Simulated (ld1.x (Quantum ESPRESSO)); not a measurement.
rhodium PAW: all-electron and pseudo phase curves

rhodium (Rh), PAW, made with ld1.x (Quantum ESPRESSO) 7.5 (BLYP, scalar-relativistic). Core [Ar] 3d10 4s2, reference 4p6 4d8 5s1 5p0. Waves: 5s (bound): rcut 2.15, rcutus 2.70 bohr; 5s channel at 2.2 Ry: rcut 2.15, rcutus 2.70 bohr; 4p (bound): rcut 1.55, rcutus 1.95 bohr; 5p (bound, empty): rcut 1.55, rcutus 1.95 bohr; 4d (bound): rcut 1.70, rcutus 2.10 bohr; 4d channel at 0.5 Ry: rcut 1.70, rcutus 2.10 bohr. Local part: all-electron potential smoothed inside 1.65 bohr (lloc = -2). Core correction: Bessel-smoothed model core inside 1.70 bohr. Augmentation charge: PSQ, inside the norm-conserving radii.

The phase is arctan(r·u′/u) with u = r·R(r), unwrapped; energies in Ry, scanned from -6 to 5 Ry. A pole is an energy at which the radial function vanishes at the test radius. The pseudo phase is shifted by a multiple of π to meet the all-electron one at the reference energy, and phase errors are pseudo minus all-electron; the curves can meet again beyond the range given. Levels narrower than the energy grid can be missing from the lists of poles.

**Question.** For each channel, where are the poles, and over which energies does the pseudopotential scatter like the atom?

**Answer.**

```csv
channel,radius (bohr),reference energy (Ry),"poles, all-electron","poles, pseudo",unbroken range about the reference energy with phases within 0.05 rad,phase error 1 Ry above the reference energy (rad)
s,2.97,-0.32,1.14,1.13,the whole range,-0.000
p,2.97,-0.06,"-3.68, 2.14","-3.68, 2.13",below 4.3,-0.001
d,2.97,-0.43,"-0.26, 4.07","-0.26, 4.08",the whole range,-0.000
```

Phases in the s channel:

```json
{"E (Ry)": "-6.00", "all-electron": "1.436", "pseudo": "1.424"}
{"E (Ry)": "-5.74", "all-electron": "1.423", "pseudo": "1.421"}
{"E (Ry)": "-5.48", "all-electron": "1.418", "pseudo": "1.417"}
{"E (Ry)": "-5.22", "all-electron": "1.413", "pseudo": "1.412"}
{"E (Ry)": "-4.96", "all-electron": "1.408", "pseudo": "1.407"}
{"E (Ry)": "-4.70", "all-electron": "1.403", "pseudo": "1.402"}
{"E (Ry)": "-4.44", "all-electron": "1.397", "pseudo": "1.396"}
{"E (Ry)": "-4.18", "all-electron": "1.390", "pseudo": "1.390"}
{"E (Ry)": "-3.92", "all-electron": "1.383", "pseudo": "1.382"}
{"E (Ry)": "-3.66", "all-electron": "1.374", "pseudo": "1.374"}
{"E (Ry)": "-3.40", "all-electron": "1.365", "pseudo": "1.364"}
{"E (Ry)": "-3.14", "all-electron": "1.354", "pseudo": "1.353"}
{"E (Ry)": "-2.88", "all-electron": "1.341", "pseudo": "1.340"}
{"E (Ry)": "-2.62", "all-electron": "1.325", "pseudo": "1.325"}
{"E (Ry)": "-2.36", "all-electron": "1.306", "pseudo": "1.306"}
{"E (Ry)": "-2.10", "all-electron": "1.282", "pseudo": "1.281"}
{"E (Ry)": "-1.84", "all-electron": "1.250", "pseudo": "1.249"}
{"E (Ry)": "-1.58", "all-electron": "1.206", "pseudo": "1.205"}
{"E (Ry)": "-1.32", "all-electron": "1.141", "pseudo": "1.140"}
{"E (Ry)": "-1.06", "all-electron": "1.034", "pseudo": "1.033"}
{"E (Ry)": "-0.80", "all-electron": "0.830", "pseudo": "0.830"}
{"E (Ry)": "-0.54", "all-electron": "0.367", "pseudo": "0.367"}
{"E (Ry)": "-0.28", "all-electron": "-0.473", "pseudo": "-0.473"}
{"E (Ry)": "-0.02", "all-electron": "-1.044", "pseudo": "-1.044"}
{"E (Ry)": "0.24", "all-electron": "-1.292", "pseudo": "-1.293"}
{"E (Ry)": "0.50", "all-electron": "-1.419", "pseudo": "-1.420"}
{"E (Ry)": "0.76", "all-electron": "-1.497", "pseudo": "-1.497"}
{"E (Ry)": "1.02", "all-electron": "-1.551", "pseudo": "-1.551"}
{"E (Ry)": "1.28", "all-electron": "-1.593", "pseudo": "-1.593"}
{"E (Ry)": "1.54", "all-electron": "-1.629", "pseudo": "-1.629"}
{"E (Ry)": "1.80", "all-electron": "-1.662", "pseudo": "-1.662"}
{"E (Ry)": "2.06", "all-electron": "-1.695", "pseudo": "-1.694"}
{"E (Ry)": "2.32", "all-electron": "-1.730", "pseudo": "-1.730"}
{"E (Ry)": "2.58", "all-electron": "-1.771", "pseudo": "-1.770"}
{"E (Ry)": "2.84", "all-electron": "-1.822", "pseudo": "-1.821"}
{"E (Ry)": "3.10", "all-electron": "-1.892", "pseudo": "-1.891"}
{"E (Ry)": "3.36", "all-electron": "-1.998", "pseudo": "-1.996"}
{"E (Ry)": "3.62", "all-electron": "-2.182", "pseudo": "-2.180"}
{"E (Ry)": "3.88", "all-electron": "-2.552", "pseudo": "-2.552"}
{"E (Ry)": "4.14", "all-electron": "-3.243", "pseudo": "-3.252"}
{"E (Ry)": "4.40", "all-electron": "-3.877", "pseudo": "-3.889"}
{"E (Ry)": "4.66", "all-electron": "-4.196", "pseudo": "-4.207"}
{"E (Ry)": "4.92", "all-electron": "-4.357", "pseudo": "-4.367"}
```

Cost: the calculation behind this took 1.7 s on one thread (processor not recorded).
